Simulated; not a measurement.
Values are calculated unless marked as measured or tabulated.
Pb3+, configuration [Kr] 4d10 4f14 5s2 5p5.5 5d10 6s1 7s0.5 (fractional occupations, a model configuration). Level of theory: scalar-relativistic Kohn-Sham, PBE, spin-polarised, spherical densities, point nucleus; open shells are filled with parallel spins first (spin-orbit coupling, left out, can overturn this in heavy ions) (a radial shooting solver on a logarithmic mesh with Libxc functionals).

Normalised radial functions P(r) = r R(r), r in bohr:

r	5p up	5p down	6s down
0.001356	0.0048	0.0048	0.0472
0.001591	0.0063	0.0063	0.0524
0.001867	0.0082	0.0082	0.0579
0.002174	0.0105	0.0105	0.0633
0.002551	0.0136	0.0136	0.0692
0.002994	0.0176	0.0176	0.0751
0.003513	0.0227	0.0227	0.0808
0.004123	0.0293	0.0293	0.0858
0.0048	0.0372	0.0372	0.0898
0.005632	0.0476	0.0476	0.0926
0.00661	0.0607	0.0607	0.0934
0.007757	0.0769	0.0769	0.0914
0.00903	0.0956	0.0957	0.0863
0.0106	0.1191	0.1192	0.0767
0.01244	0.1467	0.1468	0.0621
0.01459	0.1782	0.1783	0.0419
0.01713	0.2126	0.2127	0.0161
0.01994	0.2463	0.2465	-0.0132
0.0234	0.2801	0.2802	-0.0475
0.02746	0.3075	0.3077	-0.0825
0.03222	0.3224	0.3226	-0.1141
0.03781	0.3171	0.3173	-0.1364
0.04402	0.2860	0.2862	-0.1433
0.05165	0.2193	0.2194	-0.1295
0.06062	0.1145	0.1146	-0.0905
0.07113	-0.0239	-0.0239	-0.0270
0.08348	-0.1810	-0.1811	0.0528
0.09718	-0.3228	-0.3230	0.1292
0.114	-0.4280	-0.4283	0.1883
0.1338	-0.4483	-0.4486	0.2017
0.157	-0.3537	-0.3538	0.1529
0.1843	-0.1416	-0.1416	0.0434
0.2146	0.1345	0.1346	-0.0931
0.2518	0.4287	0.4290	-0.2245
0.2955	0.6278	0.6282	-0.2882
0.3467	0.6433	0.6435	-0.2439
0.4069	0.4376	0.4376	-0.0899
0.4737	0.0694	0.0690	0.1172
0.5559	-0.4046	-0.4053	0.3235
0.6523	-0.8400	-0.8408	0.4350
0.7655	-1.1251	-1.1258	0.3960
0.8983	-1.2036	-1.2042	0.2021
1.046	-1.0992	-1.0999	-0.0811
1.227	-0.8675	-0.8676	-0.4041
1.44	-0.5969	-0.5958	-0.6683
1.69	-0.3575	-0.3556	-0.8137
1.968	-0.1915	-0.1897	-0.8237
2.309	-0.0845	-0.0835	-0.7194
2.71	-0.0310	-0.0306	-0.5442
3.18	-0.0092	-0.0090	-0.3540
3.731	-0.0021	-0.0021	-0.1962
4.344	-0.0004	-0.0004	-0.0948
5.098	-0.0001	-0.0001	-0.0356
5.982	0.0000	0.0000	-0.0105
7.02	0.0000	0.0000	-0.0024
8.238	0.0000	0.0000	-0.0004
9.591	0.0000	0.0000	-0.0001
11.25	0.0000	0.0000	0.0000
13.21	0.0000	0.0000	0.0000

5p up: eigenvalue -120.37 eV, 3 radial nodes at r = 0.0693, 0.200, 0.485 bohr, <r> = 0.972 bohr, 90 % of the charge inside 1.40 bohr. 5p down: eigenvalue -119.74 eV, 3 radial nodes at r = 0.0693, 0.200, 0.485 bohr, <r> = 0.971 bohr, 90 % of the charge inside 1.40 bohr. 6s down (empty): eigenvalue -39.768 eV, 5 radial nodes at r = 0.0187, 0.0753, 0.194, 0.436, 1.00 bohr, <r> = 2.04 bohr, 90 % of the charge inside 2.92 bohr.

Cost: the run behind this took 0.35 s of wall time on one thread (processor not recorded).
